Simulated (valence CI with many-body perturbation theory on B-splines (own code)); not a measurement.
**Energy levels of No⁶³⁺**

Computed by relativistic CI+MBPT: three valence electrons over a frozen Dirac-Fock core [Kr], radial functions for each j: 7 s, 7 p, 8 d, 6 f, 4 g, 1 h, with the one-electron correlation potential Σ1, the two-electron term Σ2, the three-electron term Σ3, Breit, model QED; selected CI, second order for the rest, scaled by the run's own slope (own B-spline code, finite nucleus).

The last digits are not significant, and no measured levels were compared; by estimate large intervals hold to a few tenths of a per cent, small ones and those within an open d or f shell to about a per cent. Excitations out of the core, of the other parity, are not computed and may begin above about 216 eV (a cautious bound); beyond it only levels of the ground parity were kept, without lifetimes.

Levels 1 to 19 of 19, with energies above the lowest level, (4d3/2^3) J=3/2. "Leading %" is the weight of the configuration and term that name the level; weights of strongly mixed levels are sums over their largest components and can fall short. In the jj column 3d3/2^4 stands for four electrons in 3d with j = 3/2. Lifetimes count E1, E2, E3, M1 and M2 decay at the calculated energies, and are blank where another channel may lead or the interval is too uncertain; long ones can be off by a factor of two.

```tsv
No.	Configuration	Term	J	E (eV)	Leading %	Second component	Leading jj	Lifetime
1	4d3	2D	3/2	0.00	43	38 % 4d3 4F	4d3/2^3 (100 %)	
2	4d3	4F	5/2	94.60	78	20 % 4d3 2D	4d3/2^2 4d5/2 (100 %)	106 ns
3	4d3	4P	3/2	97.88	38	35 % 4d3 4F	4d3/2^2 4d5/2 (100 %)	137 ns
4	4d3	2H	9/2	100.96	50	40 % 4d3 2G	4d3/2^2 4d5/2 (100 %)	
5	4d3	2G	7/2	101.34	51	25 % 4d3 2F	4d3/2^2 4d5/2 (99 %)	71.2 μs
6	4d3	4P	1/2	101.39	55	45 % 4d3 2P	4d3/2^2 4d5/2 (100 %)	370 ns
7	4d3	2D	5/2	116.36	53	25 % 4d3 2F	4d3/2^2 4d5/2 (99 %)	1.71 μs
8	4d3	4F	7/2	194.50	73	25 % 4d3 2G	4d3/2 4d5/2^2 (100 %)	63.9 ns
9	4d3	4F	9/2	197.92	47	39 % 4d3 2H	4d3/2 4d5/2^2 (100 %)	108 ns
10	4d3	4P	3/2	200.46	40	36 % 4d3 2D	4d3/2 4d5/2^2 (100 %)	59.5 ns
11	4d3	2P	1/2	202.40	55	45 % 4d3 4P	4d3/2 4d5/2^2 (100 %)	87.1 ns
12	4d3	4P	5/2	202.44	49	30 % 4d3 2D	4d3/2 4d5/2^2 (99 %)	100 ns
13	4d3	2H	11/2	203.67	100		4d3/2 4d5/2^2 (100 %)	288 ns
14	4d3	2F	7/2	208.74	73	25 % 4d3 2G	4d3/2 4d5/2^2 (100 %)	227 ns
15	4d3	2F	5/2	209.10	46	41 % 4d3 2D	4d3/2 4d5/2^2 (100 %)	173 ns
16	4d3	2D	3/2	221.58	85	11 % 4d3 2P	4d3/2 4d5/2^2 (99 %)	
17	4d3	2G	9/2	297.89	46	43 % 4d3 4F	4d5/2^3 (100 %)	
18	4d3	2P	3/2	305.77	46	35 % 4d3 2D	4d5/2^3 (100 %)	
19	4d3	2D	5/2	311.81	57	20 % 4d3 2F	4d5/2^3 (99 %)
```

The ionisation energy to 4d2 3F_2 of the next ion comes out as 4321.7 eV (NIST: 4320 ± 19 eV (theoretical)). All 19 levels together are meant to be complete up to 215.99 eV.

Run time: the calculation behind this took 32 s on one thread of Intel Xeon at 2.3 GHz. The host was shared with other jobs, which can slow a run.
